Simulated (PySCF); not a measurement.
Positional isomers: butadiene amino+boryl. All species are isolated molecules in the gas phase. One relaxed conformer stands for each flexible species; it need not be the lowest. Strings in code marks are SMILES. Quantity: electronic energy of isomers of C4H8BN relative to `B/C=C(\N)C=C`. Level 1: PBE-D3(BJ)/def2-TZVP // PBE0-D4/def2-TZVP (PySCF). Level 2: PBE0-D4/def2-TZVP (PySCF).

```tsv
case	level 1 (kcal/mol)	level 2 (kcal/mol)
`B/C=C/C=C/N`	0.0	withheld
`B/C=C(/N)C=C`	0.4	0.4
`B/C=C/C=C\N`	1.3	2.1
`B/C(C=C)=C\N`	2.4	2.5
`B/C(N)=C/C=C`	5.7	6.4
`BC(=C)C(=C)N`	11.9	11.1
```

Q: Fit level 2 = a + b·x to the 5 complete rows by least squares, with x = level 1 in kcal/mol. Give a, b and the rms residual, and predict the withheld value.

A: Means of the 5 rows: x̄ = 4.34, ȳ = 4.5 kcal/mol. Σ(x − x̄)² = 87.532 and Σ(x − x̄)(y − ȳ) = 79.81, so b = 0.912 and a = ȳ − b·x̄ = 0.54 kcal/mol. The rms residual is 0.44 kcal/mol. At x = -0 the line gives 0.5 kcal/mol, outside the range of the fitted rows. The run for `B/C=C/C=C/N` gave 0.7 kcal/mol, so the line is off by 0.2 kcal/mol, within twice the rms residual.

Codes: PySCF.
